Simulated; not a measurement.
Correlation energies from several functionals, in hartree. Species: N4+ [He] 2s1; O+ [He] 2s2 2p3; Cm+ [Rn] 5f7 7s2. All-electron calculation, non-relativistic Kohn-Sham, PBE, spin-polarised, spherical densities, point nucleus. Program: a radial shooting solver on a logarithmic mesh with Libxc functionals. Every spin shell is full or empty, so the densities are truly spherical. Functionals are evaluated on that one density, not self-consistently.

| functional | N4+ | O+ | Cm+ |
|---|---|---|---|
| PW92 | -0.21464 | -0.45912 | -10.091 |
| VWN5 | -0.21566 | -0.46177 | -10.130 |
| PZ | -0.21383 | -0.45207 | -10.095 |
| PBE | -0.056983 | -0.18793 | -6.0119 |
| PBEsol | -0.073787 | -0.22637 | -6.7100 |
| LYP | -0.074537 | -0.20730 | -5.1890 |
| PW91 | -0.069551 | -0.20900 | -6.4404 |
| AM05 | -0.18788 | -0.40993 | -9.5430 |
| TPSS | -0.055198 | -0.19315 | -6.0098 |
| r2SCAN | -0.056094 | -0.19053 | -6.0941 |
| B95 | -0.077260 | -0.20779 | -7.5208 |
| Tao-Mo | -0.039802 | -0.16149 | -5.8963 |

Time and hardware: 3 timed runs behind this took 0.06 to 0.29 s of wall time each, on one thread (processor not recorded).
